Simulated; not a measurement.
An input meant for B₄P₅⁻ (charge -1, singlet; atoms displaced at random, 0.03 Å in each coordinate).

```yaml
crystal:
  periodic: [false, false, false]
  atoms:
    - {symbol: B, position_ang: [0.266329, -0.283426, -1.058618]}
    - {symbol: B, position_ang: [0.872862, -1.729570, -0.815815]}
    - {symbol: B, position_ang: [0.337586, -1.052847, 0.688446]}
    - {symbol: B, position_ang: [-1.298273, 1.128547, 0.336541]}
    - {symbol: P, position_ang: [1.119878, -2.738603, 0.653820]}
    - {symbol: P, position_ang: [-1.354621, 0.665147, -1.505871]}
    - {symbol: P, position_ang: [-0.592896, 0.156107, 1.853272]}
    - {symbol: P, position_ang: [0.019370, 2.255973, 0.984660]}
    - {symbol: P, position_ang: [0.631564, 1.667456, -1.193321]}
basis:
  gaussian: {orbitals: def2-TZVP, final_grid: {core_spheres: 1, valence_spheres: 1, degree: 5}}
total_charge: -1
hamiltonian: {xc: {name: r2SCAN}}
scf: {omitted_lower_state_checks: [starts]}
output: {forces: true}
```

```sh
$ dft run in.yaml --threads 4 --pin off --events-out ev --progress --plain --max-ram 4787MiB
```

Output, abridged:

```
Functional definition: r2SCAN
2026 factors; their error is unknown
mean field evaluation 1: about -49137.4311 eV, gradient 5.8e1 eV
mean field evaluation 2: about -49009.9856 eV, gradient 1.9e2 eV
mean field evaluation 4: about -49141.9146 eV, gradient 4.2e1 eV
mean field evaluation 8: about -49148.0927 eV, gradient 7.3e-1 eV
mean field evaluation 16: about -49119.0553 eV, gradient 1.4e0 eV
mean field evaluation 32: about -49119.0643 eV, gradient 3.9e-4 eV
a density is far from that of the atoms, so the factors are made again for it
2134 factors; integrals over basis functions are off by at most 1.1e-3 eV
mean field -49119.06402579 eV, -1805.0923088503 hartree, gradient 5.1e-5 eV, S^2 0.000000; 0 other end points of the search recorded, 0 dependent functions left out
reference -49119.06405413 eV, -1805.0923098919 hartree; 48, 48 occupied and 261, 261 virtual orbitals, 2134 factors
Total energy: -49119.06405413 eV, -1805.0923098919 hartree
Atom 0 at     0.266329    -0.283426    -1.058618 Å, force    -2.391521     1.483480     3.200127 eV/Å
Atom 1 at     0.872862    -1.729570    -0.815815 Å, force    -3.885359     5.428375    17.108706 eV/Å
Atom 2 at     0.337586    -1.052847     0.688446 Å, force     3.817926    -5.647053     0.135937 eV/Å
Atom 3 at    -1.298273     1.128547     0.336541 Å, force    16.854994    -2.561886    -0.320537 eV/Å
Atom 4 at     1.119878    -2.738603     0.653820 Å, force   -11.774570    23.936756   -13.337496 eV/Å
Atom 5 at    -1.354621     0.665147    -1.505871 Å, force    16.968831     3.465023    18.829310 eV/Å
Atom 6 at    -0.592896     0.156107     1.853272 Å, force     3.641368    -0.005727   -19.903393 eV/Å
Atom 7 at     0.019370     2.255973     0.984660 Å, force   -11.318809   -14.564190   -10.735881 eV/Å
Atom 8 at     0.631564     1.667456    -1.193321 Å, force   -11.912859   -11.534779     5.023225 eV/Å
Dipole moment:    -0.305795     0.561341     0.370526 e Å
Checks for a lower state left out: starts
```

**Question.** What is wrong with this run?

**Answer.** The integration grid is far too coarse. The run converged. The result belongs to that input, not to the species as meant. The highest occupied level of an anion often lies above zero with these methods, and sets without diffuse functions describe the outer electron poorly.

Timing: the run behind this (9 atoms in its input) took 20 s of wall time on 4 threads of Arm Neoverse V1. The host was shared, and the program was a development build.
